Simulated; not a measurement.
Gas-phase electronic energies from the program, PBE0-D4/def2-TZVP geometries. CCSD(T)/CBS is the MP2 limit (def2-TZVPP, def2-QZVPP) plus CCSD(T) − MP2 in def2-TZVPP, frozen cores. Functionals use def2-TZVPP. B3LYP here is the variant with VWN-RPA as its local correlation; programs differ in this. For Ge outer-core shells are correlated without core-valence functions, which leaves a few kJ/mol of doubt a bond. Scalar relativity is left out up to krypton. Each species was taken in one conformer, which may not be the lowest.

Consider the redistribution: `[OH][GeH2][SiH2][SiH3]` + `O[SiH](Cl)CCl` → `[SiH3][SiH2]CCl` + `[OH][GeH2][SiH](O)Cl`.

`[OH][GeH2][SiH2][SiH3]`:

```xyz
12

O     2.122   -0.131    1.329
Ge    1.641   -0.790   -0.265
Si   -0.744   -0.898   -0.379
Si   -1.605    1.225    0.083
H     1.790    0.757    1.476
H     2.328   -2.163   -0.308
H     2.208    0.115   -1.383
H    -1.245   -1.883    0.618
H    -1.167   -1.336   -1.739
H    -1.188    2.174   -0.985
H    -1.050    1.709    1.377
H    -3.089    1.222    0.175
```

`O[SiH](Cl)CCl`:

Cartesian coordinates in Å:
```
O 0.269 1.499 1.051
Si -0.498 0.666 -0.119
Cl -2.362 0.054 0.477
C 0.473 -0.872 -0.578
Cl 0.891 -1.756 0.918
H 0.563 0.995 1.814
H -0.653 1.577 -1.269
H 1.409 -0.614 -1.077
H -0.092 -1.550 -1.218
```

`[SiH3][SiH2]CCl`:

Cartesian coordinates in Å:
```
Si -0.201 -0.559 1.787
Si 0.142 0.826 -0.072
C 0.066 -0.201 -1.655
Cl 0.326 0.836 -3.086
H -0.138 0.235 3.043
H -1.535 -1.215 1.704
H 0.841 -1.620 1.840
H -0.908 1.876 -0.131
H 1.476 1.478 0.013
H 0.836 -0.974 -1.669
H -0.904 -0.683 -1.774
```

`[OH][GeH2][SiH](O)Cl`:

```xyz
10

O     1.552   -0.210    0.807
Ge   -0.142    0.327    1.135
Si   -0.897   -0.143   -1.080
O     0.330   -1.021   -1.702
Cl   -1.170    1.635   -2.083
H     2.175   -0.038    1.515
H    -0.125    1.805    1.569
H    -0.723   -0.528    2.281
H    -2.158   -0.897   -1.231
H     1.158   -0.930   -1.211
```

```
             level  ΔE (kJ/mol)  difference from CCSD(T)/CBS
            PBE-D4         18.8                         -2.4
         r2SCAN-D4         22.1                          0.9
          B3LYP-D4         18.5                         -2.7
           ωB97M-V         20.3                         -0.9
            B2PLYP         18.7                         -2.5
               PBE         17.6                         -3.6
            r2SCAN         21.7                          0.5
             B3LYP         16.6                         -4.6
    MP2/def2-TZVPP         22.5                          1.3
SCS-MP2/def2-TZVPP         21.2                          0.0
   CCSD/def2-TZVPP         22.3                          1.1
CCSD(T)/def2-TZVPP         22.4                          1.2
     HF/def2-QZVPP         22.4                          1.2
SCS-MP2/def2-QZVPP         20.7                         -0.5
     MP2/CBS(def2)         21.3                          0.1
    CCSD/CBS(def2)         21.2                          0.0
       CCSD(T)/CBS         21.2                            0
```

Largest T1 diagnostic among the species: 0.013.

CCSD(T)/CBS has its own doubt, a few kJ/mol and more with outer-core shells, so smaller differences from it don't rank the levels.

Wall-clock times of runs on species here (9 to 12 atoms): PBE-D4/def2-TZVPP single point (4 runs), 2.3 to 3.9 s each; r2SCAN-D4/def2-TZVPP single point (4 runs), 4.2 to 9 s each; B97M-V/def2-TZVPP single point (2 runs), 8 to 14 s each; wB97M-V/def2-TZVPP single point (4 runs), 11 to 19 s each; PBE0-D4/def2-TZVP relaxation (4 runs), 21 to 63 s each; PBE0-D4/def2-TZVP vibrational analysis (2 runs), 2.5 to 3.4 min each. They ran on 4 threads of various Arm Neoverse and Intel Xeon processors (where recorded). Some hosts were shared with other jobs. The program was a development build.
